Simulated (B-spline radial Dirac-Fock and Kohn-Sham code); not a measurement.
**How core holes in Ti³⁺ decay**

System: the Ti³⁺ ion, configuration [Ar] 3d1, inside a Watson sphere of charge -3 and radius 1.6 Å (a model of the Madelung potential; inside it an electron's potential energy is raised by 27.0 eV).

Calculated with a radial B-spline solver, using independent-particle radiative and Coulomb Auger rates from relativistic LDA hole-state orbitals, with Dirac-Fock energies.

Partial widths are in eV. Coster-Kronig decay leaves a hole in the same principal shell; its rates are the weakest part of the model, often 1.5 to 2.5 times too large and more for N holes. Holes without an open Auger channel, or with an unreliable SCF state, are not listed.

| hole | radiative | Auger | Coster-Kronig | total | fluorescence yield | lifetime (fs) |
| --- | --- | --- | --- | --- | --- | --- |
| 1s | 0.197 | 0.694 | 0 | 0.891 | ? | ? |
| 2s | 0.00129 | 0.201 | 2.86 | 3.06 | 0.000422 | 0.215 |
| 2p1/2 | 0.000232 | 0.262 | 0 | 0.262 | 0.000885 | 2.51 |
| 2p3/2 | 0.000233 | 0.264 | 0 | 0.264 | 0.000883 | 2.49 |

**Question.** What are the fluorescence yield and the lifetime of the 1s hole?

**Answer.** The yield is the radiative width over the total, 0.221, and the lifetime is ħ/Γ = 0.739 fs.
